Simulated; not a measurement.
H4Si2, SMILES `[SiH][SiH3]` (charge 0, multiplicity 3).

Cartesian coordinates (Å):
SMILES: [SiH][SiH3]
```xyz
6

Si     1.5521     0.6297     0.0389
Si    -0.6801     0.0195    -0.0361
H      2.6514    -0.3717     0.1603
H     -1.0913    -0.6947     1.2038
H     -1.4665     1.2732    -0.1610
H     -0.9657    -0.8560    -1.2059
```
Charge 0, spin multiplicity 3.

**Question.** Give the CASSCF energy, the Davidson-corrected energy and the weight of the reference for frozen-core fic-MRCISD+Q@CASSCF(2e,2o)/cc-pVTZ // PBE0-D3(BJ)/def2-TZVP.

**Answer.** 
```
Item                            Value
-----------------------  ------------
CASSCF energy            -580.1422 Ha
corrected energy         -580.4056 Ha
weight of the reference         0.889
```
